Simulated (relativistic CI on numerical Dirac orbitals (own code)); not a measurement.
## Rg56+: q coefficients and field-shift factors

Computed by Dirac-Coulomb-Breit CI, orbitals from a KLI potential per configuration, derivatives by finite differences, unscaled Slater integrals, QED left out (own radial code, finite nucleus).

Configurations in the expansion (outside the closed core [Ar] 3d10 4p6 4d10): 4s2.4f9, 4s.4f10, 4f11, 4f10.5s, 4f9.5s2. Levels of other configurations are missing.

With x = (α/α₀)² − 1 an excitation energy changes as ω = ω₀ + qx; K = 2q/ω₀ is the relative enhancement. Terms are leading LS components, so labels can repeat. The field-shift factor is F = δν/δ⟨r²⟩ for the transition from the lowest level.

Lowest level 4s2.4f9 4I°_15/2.

```csv
Level,ω₀ (cm⁻¹),q (cm⁻¹),F (GHz/fm²)
4s2.4f9 4F°_9/2,45258,3894,3.65
4s2.4f9 4G°_11/2,63170,9159,6.65
4s2.4f9 2P°_3/2,80867,4850,6.08
4s2.4f9 2D°_5/2,140450,15650,13.5
4s2.4f9 2F°_7/2,167340,33090,20.3
4s2.4f9 6H°_13/2,280295,289500,105
4s2.4f9 6H°_15/2,288736,275700,102
4s2.4f9 6F°_11/2,312082,293300,108
4s2.4f9 4F°_7/2,318860,290200,107
4s2.4f9 6F°_9/2,323350,293400,109
4s2.4f9 4K°_17/2,325633,271900,104
4s2.4f9 4M°_21/2,330656,266800,104
4s2.4f9 4L°_19/2,334443,269100,104
4s2.4f9 4D°_1/2,342024,291100,109
4s2.4f9 4D°_5/2,349537,293500,110
4s2.4f9 4H°_13/2,366155,280900,109
4s2.4f9 2I°_11/2,372722,281800,109
4s2.4f9 2H°_9/2,376605,284600,110
4s2.4f9 4G°_5/2,387168,300300,115
4s2.4f9 2K°_15/2,387311,275600,109
4s2.4f9 4P°_3/2,391220,289000,112
4s2.4f9 2H°_9/2,399668,282100,111
4s2.4f9 2F°_7/2,401671,284700,112
```

At this charge energies of transitions that change n are usually good to better than 1 %, and those within a shell (Δn = 0) to a few per cent.

Q: Which transition from the lowest level has the largest |K|?

A: 4s2.4f9 6H°_13/2 at 280295 cm⁻¹, K = 2.07.
